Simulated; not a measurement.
`C[O][In]([Cl])[Br]` + HCl → `C[O][In]([Cl])[Cl]` + HBr at 600 K and 1 bar (ligand exchange at the In–Br bond).

Isolated molecules relaxed with PBE0-D4/def2-TZVP; ΔE leaves out vibrations. CCSD(T)/CBS adds triple-zeta CCSD(T) − MP2 to the extrapolated MP2 energy (def2 sets, frozen cores). This one scheme is used for every species. Elements past krypton have def2 core potentials. For Br, In outer-core shells are correlated without core-valence functions, which leaves a few kJ/mol of doubt a bond. Scalar relativity is left out up to krypton. Each species was taken in one conformer, which may not be the lowest.

```json
{"species": "`C[O][In]([Cl])[Br]`", "CCSD(T)/CBS energy (Eh)": "-3338.04885", "H − E (kJ/mol)": "172.9", "S (J/(mol·K))": "496.7"}
{"species": "HCl", "CCSD(T)/CBS energy (Eh)": "-460.38127", "H − E (kJ/mol)": "35.4", "S (J/(mol·K))": "207.2"}
{"species": "`C[O][In]([Cl])[Cl]`", "CCSD(T)/CBS energy (Eh)": "-1224.50245", "H − E (kJ/mol)": "173.1", "S (J/(mol·K))": "483.6"}
{"species": "HBr", "CCSD(T)/CBS energy (Eh)": "-2573.91920", "H − E (kJ/mol)": "33.5", "S (J/(mol·K))": "219.1"}
```

H − E and S are ideal-gas, rigid-rotor, harmonic terms from PBE0-D4/def2-TZVP, for one conformer and one mirror image of each species. 1 Eh = 2625.50 kJ/mol, R = 8.31446 J/(mol·K).

Question: By hand: ΔE, ΔH, ΔS and ΔG.

Answer: ΔE = (-1224.50245) + (-2573.91920) − (-3338.04885) − (-460.38127) = 0.00847 Eh = 22.2 kJ/mol. Δ(H − E) = 173.1 + 33.5 − 172.9 − 35.4 = -1.7, so ΔH = 20.5 kJ/mol. ΔS = 483.6 + 219.1 − 496.7 − 207.2 = -1.2 J/(mol·K). ΔG = 20.5 − 600 × (-1.2)/1000 = 21.2 kJ/mol.

Question: By hand: the equilibrium constant, and the temperature at which ΔG would vanish if ΔH and ΔS stayed fixed.

Answer: log₁₀ K = −ΔG/(RT ln 10) = -1.8. ΔH and −TΔS have one sign here, so there is no such temperature.

The number of gas molecules stays the same, so ΔS is small and ΔH decides. A doubt of 5 kJ/mol in ΔE shifts log₁₀ K by 0.4 here. Other conformers and mirror images would add mixing entropy, several J/(mol·K) or more a flexible species. Modes under 60 cm⁻¹, often nearly free rotors, make the harmonic entropy too high. These are equilibria of isolated gas molecules and say nothing of rates. Largest T1 diagnostic: 0.015 (customary marks: 0.02 for closed shells, 0.045 for open ones).

ΔS is within the doubt of such terms, so its sign, and with it that verdict, could turn.

Wall-clock times of runs on species here (2 to 8 atoms): PBE0-D4/def2-TZVP relaxation (4 runs), 0.65 to 32 s each on 2 to 4 threads, plus one NVIDIA H100 GPU for one of the runs; PBE0-D4/def2-TZVP vibrational analysis (4 runs), 1.5 s to 2.4 min each on 2 to 4 threads, plus one NVIDIA H100 GPU for one of the runs. They ran on AMD EPYC 7R13 or Arm Neoverse V1 (where recorded). Some hosts and some GPUs were shared with other jobs. The program was a development build.
